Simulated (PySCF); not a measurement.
BH2Cl, SMILES BCl.

The structure is a stationary point at B3LYP-D3(BJ)/def2-TZVP.

Vertical ionisation energy (IE) and electron affinity (EA) in eV. Rows of orbital energies are one-electron estimates. Where ΔSCF, EOM or ADC give a negative EA the extra electron is unbound and the value depends on the basis.

| level | IE | EA |
|---|---|---|
| −ε(HOMO), −ε(LUMO), HF/def2-TZVPD (PySCF) | 11.99 | -1.31 |
| −ε(HOMO), −ε(LUMO), M06-2X/def2-TZVPD (PySCF) | (withheld) | (withheld) |
| EOM-CCSD/aug-cc-pVDZ (PySCF) | 11.40 | -0.30 |
| ADC(2)/aug-cc-pVDZ (PySCF) | 11.05 | -0.19 |

Task: What belongs in the gaps? (The exact figures need the calculation; the answer reports its results.)

Result: 
- −ε(HOMO), −ε(LUMO), M06-2X/def2-TZVPD (PySCF), IE: 9.99
- −ε(HOMO), −ε(LUMO), M06-2X/def2-TZVPD (PySCF), EA: 0.90

Task: Beyond the first one, list the lowest photoelectron lines from ADC(2)/aug-cc-pVDZ (PySCF) with their pole strengths (two spins summed). (Estimate from the structure and the level; the computed values follow.)

Result: 12.43 eV (1.83), 13.88 eV (1.83), 14.38 eV (1.83), 17.97 eV (1.81).
